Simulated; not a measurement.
Cost and result for the atomization energy of C2H8BNSi (`C=C([SiH3])BN`) (13 atoms, 12 bonds).

```xyz
13

C    -0.193    0.903    1.683
C    -0.038    0.264    0.516
Si    1.650   -0.384    0.063
B    -1.287    0.097   -0.405
N    -1.217   -0.518   -1.652
H     0.623    1.069    2.384
H    -1.164    1.293    1.986
H     1.624   -1.865   -0.105
H     2.644   -0.035    1.113
H     2.105    0.180   -1.240
H    -2.355    0.511   -0.042
H    -0.372   -0.892   -2.052
H    -2.019   -0.624   -2.248
```

Total charge 0; spin multiplicity 1. Geometry: relaxed with PBE0-D4/def2-TZVP. It is one conformer, not always the lowest. Program: an electronic-structure code. All runs use 4 threads of a server CPU on a shared host. Times are those of one run each, without the atoms' runs, and a repeat can differ threefold. Electronic energies, without spin–orbit coupling; frozen cores. CCSD(T)/CBS adds CCSD(T) − MP2 in def2-TZVPP to the MP2 limit, and its time is that of the two runs behind it. T1 = 0.013. B3LYP takes the VWN-RPA correlation (the form of Gaussian; ORCA's B3LYP/G). HSE06 is the plane-wave form, built on full-range PBE exchange.

CCSD(T)/CBS is a level of theory with its own doubt, some kJ/mol a heavy atom from the limit and from the frozen cores, so smaller differences don't rank the functionals.

```csv
level,functions,wall time,atomization (kcal/mol),difference from CCSD(T)/CBS,per bond
LDA (SPW92)/def2-TZVPP,278,1.4 s,1316.9,152.7,12.7
BHLYP-D4/def2-TZVPP,278,3.4 s,1146.1,-18.1,-1.5
HSE06-D4/def2-TZVPP,278,3.6 s,1170.3,6.1,0.5
CAM-B3LYP-D4/def2-TZVPP,278,3.9 s,1175.6,11.4,0.9
r2SCAN-D4/def2-TZVPP (with forces),278,5.5 s,1168.6,4.4,0.4
B3LYP-D4/def2-TZVPP (with forces),278,5.5 s,1172.7,8.5,0.7
CCSD(T)/def2-SVP,114,6 s,1107.2,-57.0,-4.7
ωB97X-V/def2-TZVPP,278,9 s,1170.2,6.0,0.5
B97M-V/def2-TZVPP,278,10 s,1171.0,6.8,0.6
ωB97M-V/def2-TZVPP (with forces),278,13 s,1171.7,7.5,0.6
MP2/def2-QZVPP,538,30 s,1164.2,0.0,0.0
CCSD(T)/def2-TZVPP,278,3.1 min,1136.0,-28.2,-2.3
CCSD(T)/CBS(def2),–,3.6 min,1164.2,0.0,0.0
```

From r2SCAN to r2SCAN0 (25 % exact exchange), in def2-TZVPP and without D4, the atomization energy moves by −13.6 kcal/mol: exact exchange takes away binding that semilocal exchange gives to molecules. At CCSD(T), def2-SVP lies −57.0 kcal/mol from the extrapolated value and def2-TZVPP −28.2 kcal/mol: correlation converges slowly with the basis, and small sets miss more of it in the bonded molecule than in its fragments. The D4 term adds +10.3 kcal/mol with B3LYP and +5.4 kcal/mol with PBE0; it sums over pairs of atoms, weighted by their polarisabilities, and B3LYP, whose exchange is more repulsive, gets the larger term.

Hardware used for the timed runs behind this: 2 to 4 threads of Arm Neoverse V1 (where recorded). Some machines were shared with other jobs. The program was a development build.
